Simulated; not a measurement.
Z-matrix (Å, degrees):
```
Si
C 1 1.877
H 1 1.485 2 109.8
H 1 1.485 2 109.8 3 119.7
H 1 1.484 2 107.6 3 -120.1
F 2 1.354 1 114.2 3 -59.8
C 2 1.323 1 126.7 3 120.2
H 7 1.084 2 121.6 1 180.0
H 7 1.082 2 119.7 1 -0.0
```

Total charge 0; spin multiplicity 1.

Task: List the B3LYP/def2-TZVPP orbital energies in eV. (Estimate.)

Result: Computed: Occupied: -1799.18, -671.94, -278.99, -277.09, -143.74, -99.06, -99.05, -99.04, -33.37, -21.19, -16.74, -15.26, -13.47, -13.01, -12.78, -11.32, -9.86, -9.81, -9.22, -7.59. Lowest empty: -0.64, 0.34, 0.88, 1.36, 1.42, 2.14, 2.38, 3.14.

B3LYP here is the variant with VWN-RPA as its local correlation; programs differ in this.
